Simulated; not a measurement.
Values are calculated unless marked as measured or tabulated.
Bh4+, configuration [Rn] 5f14 6d3. Code: a radial shooting solver on a logarithmic mesh with Libxc functionals. Model: scalar-relativistic Kohn-Sham, PBEsol, spin-polarised, spherical densities, finite nucleus; open shells are filled with parallel spins first (spin-orbit coupling, left out, can overturn this in heavy ions); Fermi nuclear charge, rms radius 5.97 fm (estimated from 0.836 A^(1/3) + 0.57 fm).

Radial electron density D(r) = 4 pi r^2 rho(r):

r (bohr)  D(r) (e/bohr)   spin D(r)
0.001343          69.30   -0.000276
0.001806          90.89   -0.000352
0.002448          115.6   -0.000431
0.003291          139.1   -0.000499
0.00446           157.6   -0.000557
0.005996          164.6   -0.000629
0.008126          157.9   -0.000811
0.01093           144.3    -0.00121
0.01469           141.2    -0.00157
0.01991           165.9  -0.0000437
0.02677           206.3     0.00888
0.03628           218.9      0.0356
0.04877           188.0      0.0810
0.0661            179.0       0.115
0.08887           214.9      0.0711
0.1195            194.7     -0.0157
0.1619            145.8      0.0525
0.2177            166.2       0.184
0.295             129.1      0.0279
0.3967            68.36       0.136
0.5376            65.86       0.405
0.7228            49.47     -0.0561
0.9718            27.77       0.377
1.317             14.45        1.92
1.771             5.631        2.13
2.4               1.389       0.976
3.226            0.2099       0.192
4.373           0.01253      0.0124
5.879         0.0002047    0.000204

D(r) has 5 maxima, at r = 0.00600, 0.0335, 0.0970, 0.228, 0.529 bohr, and minima at 0.0133, 0.0596, 0.166, 0.447 bohr, inside which lie 1.79, 10.61, 30.29, 63.02 electrons.

Timing: the calculation behind this took 0.45 s on one thread (processor not recorded).
